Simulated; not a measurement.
AgCl, singlet, geometry from GFN2-xTB (such geometries of metal compounds can be far from the true shape) (core potentials on Ag).

The input:
Input:
```yaml
crystal:
  periodic: [false, false, false]
  atoms:
    - {symbol: Ag, position_ang: [-0.00000000, -0.00000000, -0.58724977]}
    - {symbol: Cl, position_ang: [0.00000000, 0.00000000, 1.62357288]}
basis:
  gaussian:
    orbitals: def2-TZVP
hamiltonian:
  xc: b3lyp
```

Q: Predict the total energy from B3LYP/def2-TZVP.

A: -607.3007 Eh

Q: What is the computed number of basis functions (B3LYP/def2-TZVP)?

A: 77
